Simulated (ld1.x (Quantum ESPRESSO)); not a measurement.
polonium: PAW pseudisation with PBE, scalar-relativistic reference atom.

```json
{"Element": "polonium (Po)", "Generator": "ld1.x (Quantum ESPRESSO) 7.5", "Type": "PAW", "Functional": "PBE", "Relativity": "scalar-relativistic", "Frozen core": "[Xe] 4f14 5d10", "Valence charge": "6", "Reference configuration": "6s2 6p4", "Partial waves": "6s (bound): rcut 1.10, rcutus 1.50 bohr; 6s channel at -0.45 Ry: rcut 1.10, rcutus 1.50 bohr; 6p (bound): rcut 2.10, rcutus 2.65 bohr; 6p channel at 1.15 Ry: rcut 2.10, rcutus 2.65 bohr; 6d channel at 0.35 Ry: rcut 2.40, rcutus 2.60 bohr; 6d channel at 2.15 Ry: rcut 2.40, rcutus 2.60 bohr", "Local potential": "all-electron potential smoothed inside 1.35 bohr (lloc = -1)", "Core correction": "Bessel-smoothed model core inside 1.05 bohr", "Augmentation charge": "PSQ, inside the norm-conserving radii"}
```

(1) Is a potential produced?

Results:

(1) No. ld1.x (Quantum ESPRESSO) 7.5 stopped with "run_pseudo: Errors in PS-KS equation": the pseudo-atom solver did not find the valence states with the expected number of nodes, which is the usual sign of a ghost state. Before that it printed "Warning: n=1, l=0 expected 0 nodes, found 1".

The run behind this lasted 0.73 s of wall time on one thread (processor not recorded).
